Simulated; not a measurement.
Values are calculated unless marked as measured or tabulated.
Problem. The mean radii <r> (bohr) of the occupied orbitals of an atom or ion are listed with their occupations. Code: a radial shooting solver on a logarithmic mesh with Libxc functionals. Model: Dirac Kohn-Sham, PBE, spin-unpolarised, spherical densities, point nucleus.

orbital  occ.      <r>
1s1/2       2  0.01177
2s1/2       2  0.04853
2p1/2       2  0.03875
2p3/2       4  0.05031
3s1/2       2   0.1271
3p1/2       2   0.1188
3p3/2       4   0.1395
3d3/2       4   0.1196
3d5/2       6   0.1255
4s1/2       2   0.2741
4p1/2       2   0.2711
4p3/2       4   0.3103
4d3/2       4   0.3037
4d5/2       6   0.3148
4f5/2       6   0.2970
4f7/2       8   0.3023
5s1/2       2   0.5557
5p1/2       2   0.5721
5p3/2       4   0.6536
5d3/2       4   0.7115
5d5/2       6   0.7388
6s1/2       2    1.202
6p1/2       2    1.319
6p3/2       4    1.549
5f5/2       6   0.9885
5f7/2       5    1.015

Name the element and its charge. Open shells, if any, fill j = l - 1/2 first.

Solution. Z = 101, mendelevium, charge +4: Md4+ in [Rn] 5f11. The 1s radius gives Z: for a bare nucleus <r> = (2 gamma + 1)/(2Z) with gamma = sqrt(1 - (Z/c)^2), 0.01164 bohr for Z = 101, and screening makes it slightly larger (0.01177 here). The occupations add up to 97, and the charge is Z minus that.

The calculation behind this needed 0.26 s of wall time on one thread (processor not recorded).
